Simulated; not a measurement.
Cost and result for the atomization energy of C6H10F2Ge, SMILES `C=C[CH2][Ge]([F])([F])[CH2]C=C` (19 atoms, 18 bonds).

```xyz
19

C    -2.9538    0.6843   -0.8028
C    -1.6531    0.6152   -1.0557
C    -0.6238    1.5415   -0.5067
Ge    0.2366    0.7910    1.0704
F    -0.8008    1.0975    2.4288
F     1.6487    1.7408    1.4158
C     0.7611   -1.0832    1.1240
C     1.3845   -1.5097   -0.1599
C     2.6896   -1.5696   -0.3911
H    -3.3696    1.4621   -0.1702
H    -3.6467   -0.0355   -1.2212
H    -1.2851   -0.1860   -1.6933
H    -1.0598    2.4891   -0.1824
H     0.1646    1.7557   -1.2318
H     1.4549   -1.1721    1.9630
H    -0.1362   -1.6612    1.3566
H     0.6977   -1.7665   -0.9637
H     3.4152   -1.3213    0.3770
H     3.0761   -1.8720   -1.3567
```

Total charge 0; spin multiplicity 1. Correlated methods include outer-core shells of Ge, which these sets cover unevenly. Scalar relativity is left out up to krypton. All single points use the PBE0-D4/def2-TZVP geometry. It is one conformer, not always the lowest. Program: an electronic-structure code. All runs use 4 threads of an AMD EPYC 7R13 on a shared host and a share of an NVIDIA H100 80 GB. Times are those of one run each, without the atoms' runs, and a repeat can differ threefold. Electronic energies, without spin–orbit coupling; frozen cores. CCSD(T)/CBS adds CCSD(T) − MP2 in def2-TZVPP to the MP2 limit, and its time is that of the two runs behind it. T1 = 0.012. With those shells the extrapolation isn't a true limit. B3LYP takes the VWN-RPA correlation (the form of Gaussian; ORCA's B3LYP/G). HSE06 is the plane-wave form, built on full-range PBE exchange.

CCSD(T)/CBS is a level of theory with its own doubt, some kJ/mol a heavy atom from the limit and from the frozen cores, so smaller differences don't rank the functionals.

```csv
level,functions,wall time,atomization (kJ/mol),difference from CCSD(T)/CBS,per bond
PBE0-D4/def2-TZVPP,436,2.6 s,7879.4,36.0,2.0
CAM-B3LYP-D4/def2-TZVPP,436,2.9 s,7863.1,19.7,1.1
BHLYP-D4/def2-TZVPP,436,3 s,7602.4,-241.0,-13.4
CCSD(T)/def2-SVP,194,3.2 s,7492.9,-350.5,-19.5
ωB97X-V/def2-TZVPP,436,3.5 s,7843.6,0.2,0.0
B3LYP-D4/def2-TZVPP (with forces),436,3.5 s,7824.5,-18.9,-1.1
r2SCAN-D4/def2-TZVPP (with forces),436,3.6 s,7865.7,22.3,1.2
B2PLYP/def2-TZVPP,436,3.8 s,7762.3,-81.1,-4.5
HSE06-D4/def2-TZVPP,436,4 s,7884.1,40.7,2.3
ωB97M-V/def2-TZVPP (with forces),436,4.7 s,7839.7,-3.7,-0.2
MP2/def2-QZVPP,845,8 s,7927.5,84.1,4.7
CCSD(T)/def2-TZVPP,436,35 s,7672.2,-171.2,-9.5
CCSD(T)/CBS(def2),–,43 s,7843.4,0.0,0.0
```

In def2-TZVPP, CCSD(T) changes the Hartree–Fock value by +1855.1 kJ/mol (the triples alone add +121.3 kJ/mol) and MP2 changes it by +2009.6 kJ/mol; breaking electron pairs costs correlation energy, which Hartree–Fock lacks. The D4 term adds +74.1 kJ/mol with B3LYP and +40.2 kJ/mol with PBE0; it sums over pairs of atoms, weighted by their polarisabilities, and B3LYP, whose exchange is more repulsive, gets the larger term. Leaving LDA and LC-ωPBE aside and taking each functional with its dispersion term where it has one, the values, not all of them listed here, spread over 419.6 kJ/mol, from BHLYP-D4 to PBE-D4. LDA lies +994.4 kJ/mol from PBE without D4, its usual overbinding.

For some Ge, Se and Sn compounds the MP2-based and the directly extrapolated limit differ by 10 to 25 kJ/mol.
